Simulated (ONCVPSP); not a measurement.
**Transferability test, ONCV potential for neptunium (Np)**

| Quantity | Value |
| --- | --- |
| Element | Np |
| Generator | ONCVPSP 4.0.1 |
| Type | optimised norm-conserving Vanderbilt (ONCV) |
| Functional | BLYP |
| Relativity | scalar-relativistic |
| Frozen core | [Xe] 4f14 5d10 |
| Valence charge | 15 |
| Reference configuration | 5f4 6s2 6p6 6d1 7s2 |
| Partial waves | 6s+7s: rc 2.20 bohr, ncon 3, nbas 7, qcut 4.2 1/bohr, 2 projectors; 6p: rc 2.35 bohr, ncon 4, nbas 8, qcut 6 1/bohr, 3 projectors, debl 2.3 Ha; 6d: rc 3.45 bohr, ncon 4, nbas 9, qcut 4.6 1/bohr, 3 projectors, debl 3.5 Ha; 5f: rc 1.40 bohr, ncon 4, nbas 9, qcut 10.8 1/bohr, 2 projectors, debl 1.3 Ha |
| Local potential | polynomial inside 0.95 bohr (lpopt 5, dvloc0 0 Ha) |
| Core correction | none |

Energies are relative to the spin-unpolarised reference configuration 5f4 6s2 6p6 6d1 7s2; without spin polarisation the order of configurations can differ from experiment. Not all tests gave a result: 1 of 4 tests not solved or not reliable.

```json
{"valence configuration": "5f4 6s2 6p6 6d1 7s1", "charge": "+1", "ΔE all-electron (eV)": "6.742", "error AE − PS (meV)": "-4.1"}
{"valence configuration": "5f4 6s2 6p6 6d1 7s0", "charge": "+2", "ΔE all-electron (eV)": "19.064", "error AE − PS (meV)": "-11"}
{"valence configuration": "5f3 6s2 6p6 6d2 7s2", "charge": "0", "ΔE all-electron (eV)": "3.166", "error AE − PS (meV)": "+45"}
```

Note: ghosts flagged at negative energy: s at -375.6 eV, p at -99.1 eV; GHOST(+) flagged for d at 99.2 eV. A true bound ghost makes a file unfit for plane-wave use.

Run time: the ONCVPSP run behind this took 9 s on one thread (processor not recorded). Launch command: `oncvpsp.x < Np.dat > Np.out`.
